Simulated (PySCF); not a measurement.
**Simulated characterisation data**

- GIAO PBE0/pcSseg-1 shieldings
- coordinates at the GFN2-xTB level
- run in PySCF 2.14
- rapidly exchanging positions averaged, isolated molecule, non-relativistic, one computed conformer

Scale: TMS for $^{1}$H (31.72 ppm) and $^{13}$C (186.93 ppm) (reference shieldings calculated alike). Splittings of carbon signals by F and P are missing where no couplings were computed. Where no couplings were computed, multiplicities follow the n + 1 count of equivalent neighbours, and m marks all less simple cases (inequivalent or close neighbours, rings, F or P nearby). Acid and N–H amide carbonyl carbons lie up to 10 ppm further downfield in solution (hydrogen bonding). Shifts are as computed. Against solution values, carbons near 30 ppm lie about +3 ppm off and those near 130 ppm about +5 ppm. Of 1211 compounds with measured shifts, 218 miss one by over three times the rms of a fit or turn the order of signals round; such compounds aren't used in these exercises. Groups on amide-type nitrogens are kept apart (slow C–N rotation). OH and NH positions are gas-phase values without hydrogen bonding to other molecules.

**1.** `InChI=1S/C4H10N2OSi3/c1-4(7)6-10(2-5)8-3-9-10/h3,8-9H2,1H3,(H,6,7)`. $^{1}$H NMR (400 MHz, computed): δ 4.99 (m, 2H), 4.84 (m, 2H), 4.77 (br s, 1H), 2.16 (s, 3H), 1.03 (m, 1H), 0.50 (m, 1H). $^{13}$C{$^{1}$H} NMR (computed): δ 181.1, 125.8, 23.8, -11.4.

**2.** SMILES NC(=O)[C@H]1CC[Si]1(N)N, C4H11N3OSi. $^{1}$H NMR (400 MHz, computed): δ 4.46 (br, 1H), 4.32 (br, 1H), 2.81 (m, 1H), 2.54 (m, 1H), 1.65 (m, 1H), 1.61 (m, 1H), 1.59 (m, 1H), 0.71 (br s, 2H), 0.60 (br s, 2H). $^{13}$C{$^{1}$H} NMR (computed): δ 176.9, 50.5, 29.5, 13.5.

**3.** SMILES CN[C@@H](C)C(F)(F)F, C4H8F3N. $^{1}$H NMR (400 MHz, computed): δ 2.87 (m, 1H), 2.74 (s, 3H), 1.29 (d, 3H), 0.09 (br s, 1H). $^{13}$C{$^{1}$H} NMR (computed): δ 136.4 (C), 62.5 (CH), 39.2 (CH3), 17.4 (CH3).

**4.** SMILES Cc1c(C#C)nnn1CC, C7H9N3. $^{1}$H NMR (400 MHz, computed): δ 4.36 (q, 2H), 2.99 (s, 1H), 2.50 (s, 3H), 1.40 (t, 3H). $^{13}$C{$^{1}$H} NMR (computed): δ 144.4, 133.8, 91.0, 79.6, 44.7, 18.5, 10.2.

Time and hardware: 4 timed runs behind this (PBE0/pcSseg-1 NMR shielding; inputs of 16 to 20 atoms) needed 18 to 92 s of wall time each, on one thread of various Arm Neoverse and Intel Xeon processors. The hosts were shared with other jobs.
